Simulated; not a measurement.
C₂H₆BClO, singlet: at the end structure of a reaction step.

in.yaml

```yaml
crystal:
  periodic: [false, false, false]
  atoms:
    - {symbol: B, position_ang: [-1.051906, 2.007212, 1.273649]}
    - {symbol: C, position_ang: [0.931672, -0.220045, -0.611430]}
    - {symbol: C, position_ang: [-0.182645, -1.238251, -0.444328]}
    - {symbol: O, position_ang: [-1.484733, 2.479409, 0.254282]}
    - {symbol: H, position_ang: [0.542987, 0.741540, -0.954676]}
    - {symbol: Cl, position_ang: [-0.455636, 1.354470, 2.702515]}
    - {symbol: H, position_ang: [1.669034, -0.556051, -1.344158]}
    - {symbol: H, position_ang: [1.464483, -0.050930, 0.328328]}
    - {symbol: H, position_ang: [-0.708888, -1.407729, -1.386230]}
    - {symbol: H, position_ang: [-0.927313, -0.907743, 0.284601]}
    - {symbol: H, position_ang: [0.203046, -2.201783, -0.102655]}
basis:
  gaussian: {orbitals: def2-TZVPP}
hamiltonian: {xc: pbe, dispersion: d4}
```

Launched with

```bash
dft run in.yaml --threads 4 --pin off --events-out ev --progress --plain --max-ram 9574MiB
```

What the program printed:

```
Functional definition: PBE
  name "PBE"
  cite "Perdew, Burke & Ernzerhof, Phys. Rev. Lett. 77, 3865 (1996) doi:10.1103/PhysRevLett.77.3865"
  parent pbe
  parameter kappa = 0.804
  parameter beta = 0.06672455060314922
  exchange = pbe_x(kappa = kappa, mu = beta*pi^2/3)
  correlation = pbe_c(beta = beta)
1328 factors; their error is unknown
mean field evaluation 1: about -17391.7743 eV, gradient 9.6e1 eV
mean field evaluation 2: about -17256.5826 eV, gradient 2.4e2 eV
mean field evaluation 4: about -17409.6049 eV, gradient 2.8e1 eV
mean field evaluation 8: about -17410.9267 eV, gradient 4.8e-1 eV
mean field evaluation 16: about -17410.9001 eV, gradient 4.1e-4 eV
mean field -17410.90007530 eV, -639.8387762353 hartree, gradient 8.5e-5 eV, S^2 0.000000; 0 other end points of the search recorded, 0 dependent functions left out
reference -17410.90012303 eV, -639.8387779894 hartree; 24, 24 occupied and 226, 226 virtual orbitals, 1328 factors
Total energy: -17411.07989592 eV, -639.8453845214 hartree
```

The lines “mean field evaluation” count trial sets of orbitals through the whole run, from several starts and some on an approximate energy, so they need not fall steadily or lie above the final value.

Hardware: 4 CPU threads of an Arm Neoverse V2, shared host. Wall time about 1.4 s.
